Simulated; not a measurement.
La4+, 53 electrons, occupied as [Kr] 4d10 5s2 5p5 (the NIST ground configuration). All-electron calculation, Dirac Kohn-Sham, PBEsol, spin-unpolarised, spherical densities, finite nucleus; open shells fill j = l - 1/2 first; Fermi nuclear charge, rms radius 4.855 fm. Program: a radial shooting solver on a logarithmic mesh with Libxc functionals.

Radial electron density D(r) = 4 pi r^2 rho(r):

```
   r/bohr * D(r) (the largest magnitude, 96.2, reaches the edge; | marks zero)
 0.001333 | *
 0.001763 |   *
 0.002314 |     *
 0.003062 |        *
 0.004052 |            *
 0.005318 |                  *
 0.007037 |                         *
  0.00931 |                                 *
  0.01222 |                                       *
  0.01617 |                                          *
  0.02139 |                                          *
  0.02808 |                                      *
  0.03716 |                                     *
  0.04916 |                                           *
  0.06453 |                                                    *
  0.08538 |                                                      *
    0.113 |                                             *
   0.1483 |                                        *
   0.1962 |                                              *
   0.2596 |                                           *
   0.3407 |                         *
   0.4508 |                *
   0.5965 |                   *
    0.783 |              *
    1.036 |      *
    1.371 |   *
    1.799 |  *
    2.381 |*
     3.15 *
    4.135 *
    5.471 *
```

D(r) has 4 maxima, at r = 0.0177, 0.0776, 0.219, 0.606 bohr, and minima at 0.0340, 0.145, 0.447 bohr, inside which lie 2.02, 11.23, 28.96 electrons.

The calculation behind this took 0.07 s on one thread (processor not recorded).
